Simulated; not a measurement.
Results of a calculation; reference values are marked as such.
Pu, configuration [Rn] 5f6 7s2 (the NIST ground configuration). Level of theory: Dirac Kohn-Sham, PBE, spin-unpolarised, spherical densities, finite nucleus; open shells fill j = l - 1/2 first; Fermi nuclear charge, rms radius 5.8948 fm (a radial shooting solver on a logarithmic mesh with Libxc functionals). Some entries of the table are withheld. Estimate them.

orbital  occ.  eigenvalue (hartree)  <r^2> (bohr^2)  r(max) (bohr)
1s1/2       2             -4478.569             (1)       0.007818
2s1/2       2             -843.2804        0.003618        0.04700
2p1/2       2                   (2)        0.002477        0.03331
2p3/2       4                   (3)        0.003639        0.04250
3s1/2       2             -214.2783         0.02341         0.1328
3p1/2       2             -201.0585         0.02096         0.1227
3p3/2       4             -164.7779         0.02705         0.1409
3d3/2       4                   (4)         0.02024         0.1081
3d5/2       6                   (5)         0.02186         0.1130
4s1/2       2             -55.20572          0.1081         0.2951
4p1/2       2             -49.16395          0.1074         0.2907
4p3/2       4             -39.60283          0.1344         0.3258
4d3/2       4             -29.93154          0.1330         0.3132
4d5/2       6             -28.18439          0.1415         0.3232
4f5/2       6             -15.46132          0.1335         0.2735
4f7/2       8             -14.99754          0.1376         0.2779
5s1/2       2             -12.28496          0.4587         0.6099
5p1/2       2              -9.89419          0.4957         0.6259
5p3/2       4              -7.57556          0.6212         0.6981
5d3/2       4              -4.05960          0.7804         0.7505
5d5/2       6              -3.71509          0.8346         0.7740
6s1/2       2              -1.77566           2.265          1.298
6p1/2       2                   (6)           2.877          1.417
6p3/2       4                   (7)           3.918          1.623
7s1/2       2              -0.14079           19.54          3.508
5f5/2       6              -0.07672           2.687            (8)
5f7/2       0              -0.04033           3.124            (9)

Answer. 
(1) 1s1/2 <r^2> (bohr^2): 0.0002466
(2) 2p1/2 eigenvalue (hartree): -814.7371
(3) 2p3/2 eigenvalue (hartree): -658.1550
(4) 3d3/2 eigenvalue (hartree): -143.6295
(5) 3d5/2 eigenvalue (hartree): -136.3545
(6) 6p1/2 eigenvalue (hartree): -1.08909
(7) 6p3/2 eigenvalue (hartree): -0.72938
(8) 5f5/2 r(max) (bohr): 0.9856
(9) 5f7/2 r(max) (bohr): 1.007

The calculation behind this took 0.23 s (wall time) on one thread (processor not recorded).
